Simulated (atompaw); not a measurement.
PBE PAW (atompaw) dataset for As (Z = 33), scalar-relativistic all-electron reference.

* Element: arsenic (As)
* Generator: atompaw 4.2.0.5
* Type: PAW
* Functional: PBE
* Relativity: scalar-relativistic
* Frozen core: [Ar]
* Valence charge: 15
* Reference configuration: 3d10 4s2 4p3
* Partial waves: 4s (bound): rc 1.35 bohr; 4s channel at 0.1 Ry: rc 1.35 bohr; 4p (bound): rc 2.30 bohr; 4p channel at 1 Ry: rc 2.30 bohr; 3d (bound): rc 1.10 bohr; 3d channel at -2 Ry: rc 1.10 bohr
* Local potential: bessel scheme, radius 1.80 bohr
* Core correction: smooth core density matched at 1.95 bohr
* Augmentation charge: sinc compensation charge, radius 1.90 bohr; PAW radius 2.30 bohr; waves and projectors: custom rrkj vanderbiltortho

(1) Estimate the cutoffs (Ry, on a coarse ladder) from which the occupation-weighted sum of valence levels, in a spherical-Bessel basis at the reference potential, stays within 10 and 1 mRy of its value at 400 Ry.

(2) What does a ghost test show?

(3) Is the overlap operator S = 1 + Σ q|β⟩⟨β| positive definite (Bessel basis up to 400 Ry)?

(4) Which valence shell sets the plane-wave cutoff?

## Answers

(1) 140 Ry and 200 Ry.

(2) No extra level below or beside the all-electron valence levels (s, p, d, f tested).

(3) Yes: its lowest eigenvalue is 0.58 (s channel).

(4) 3d: its level needs 140 Ry to come within 1 mRy, against 25 Ry for 4s.

The atompaw run behind this took 5.5 s of wall time on one thread (processor not recorded).
